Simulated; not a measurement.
Pb LIV, configuration [Ar] 3d10 4s1.

Calculated with a radial shooting solver on a logarithmic mesh with Libxc functionals: scalar-relativistic Kohn-Sham, r2SCAN, spin-polarised, spherical densities, finite nucleus; open shells are filled with parallel spins first (spin-orbit coupling, left out, can overturn this in heavy ions); meta-GGA in the generalised Kohn-Sham scheme; Fermi nuclear charge, rms radius 5.5012 fm.

Energy parts (hartree):
total: -18699.2792
kinetic: 21367.5701
electron-nucleus: -43009.5967
Hartree: 3215.9962
exchange-correlation: -273.2487

Orbitals (lengths in bohr, moments of r in powers of bohr):
orbital,occ.,eigenvalue (hartree),<r>
1s up,1,-3351.243,0.01605
1s down,1,-3351.190,0.01605
2s up,1,-689.1488,0.06745
2s down,1,-689.1181,0.06745
2p up,3,-606.8443,0.06126
2p down,3,-606.8114,0.06126
3s up,1,-242.6006,0.1711
3s down,1,-242.5410,0.1711
3p up,3,-218.6713,0.1719
3p down,3,-218.6030,0.1719
3d up,5,-195.2575,0.1549
3d down,5,-195.1868,0.1548
4s up,1,-120.0521,0.3370
4s down,0,-119.2182,0.3366

The highest occupied level is 4s up at -3266.8 eV. The electron density at the nucleus is 2.949e+06 e/bohr^3 (large components only). Summed over all electrons, <r^2> = 0.7174 bohr^2, which gives a Langevin (diamagnetic) susceptibility term of -0.568 x 10^-6 cm^3/mol. Spin moment in Bohr magnetons: 1. The density falls to 0.001 e/bohr^3 at r = 0.77 bohr.

Timing: the calculation behind this took 0.13 s on one thread (processor not recorded).
